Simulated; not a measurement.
Task: The mean radii <r> (bohr) of the occupied orbitals of an atom or ion are listed with their occupations. All-electron calculation, scalar-relativistic Kohn-Sham, PBE, spin-polarised, spherical densities, finite nucleus; Fermi nuclear charge, rms radius of each element as measured or else 0.836 A^(1/3) + 0.57 fm. Program: a radial shooting solver on a logarithmic mesh with Libxc functionals.

orbital  occ.      <r>
1s down     1  0.01181
1s up       1  0.01181
2s up       1  0.04951
2s down     1  0.04951
2p up       3  0.04751
2p down     3  0.04751
3s up       1   0.1281
3s down     1   0.1281
3p up       3   0.1346
3p down     3   0.1346
3d up       5   0.1231
3d down     5   0.1231
4s up       1   0.2745
4s down     1   0.2745
4p up       3   0.2998
4p down     3   0.2998
4d up       5   0.3094
4d down     5   0.3093
4f up       7   0.2980
4f down     7   0.2979
5s up       1   0.5494
5s down     1   0.5486
5p up       3   0.6167
5p down     3   0.6158
5d up       5   0.6882
5d down     5   0.6875
6s up       1    1.027
6s down     1    1.030
5f up       3   0.7939

Name the element and its charge. Open shells, if any, are filled with parallel spins first.

Result: Z = 101, mendelevium, charge +18: Md18+ in [Hg] 5f3. The 1s radius gives Z: for a bare nucleus <r> = (2 gamma + 1)/(2Z) with gamma = sqrt(1 - (Z/c)^2), 0.01164 bohr for Z = 101, and screening makes it slightly larger (0.01181 here). The occupations add up to 83, and the charge is Z minus that.

Run time: the run behind this took 3 s (wall time) on one thread (processor not recorded).
